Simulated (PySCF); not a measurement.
**Finite-field polarisability of Cu⁻ (copper, charge -1)**

[Ar] 3d10 4s2, closed-shell 1S. All numbers are calculated (PySCF 2.14, a scalar-relativistic core potential, in aug-cc-pwCVDZ-PP with ECP10MDF (6s6p5d3f, 70 functions)). Frozen: 3s2 3p6. Energy changes in a uniform field (μhartree):

```
axis   F (au)        HF       MP2      CCSD   CCSD(T)
   x  0.00076  -100.131   -49.900   -65.404   -58.424
   x  0.00152  -400.111  -199.925  -261.739  -233.922
```

Question: Derive α along x at CCSD(T) from the two fields.

Answer: With ΔE = −αF²/2 − γF⁴/24, α = −(16 ΔE(F) − ΔE(2F))/(6F²) = 202.2 bohr³.

Question: And the mean polarisability at each level?

Answer: HF 346.8, MP2 172.7, CCSD 226.4, CCSD(T) 202.2 bohr³.

The polarisability of an anion needs two sets of diffuse s and p functions; this basis lacks them, so these values show the method and not the converged property.

A double-zeta set is small for polarisabilities.
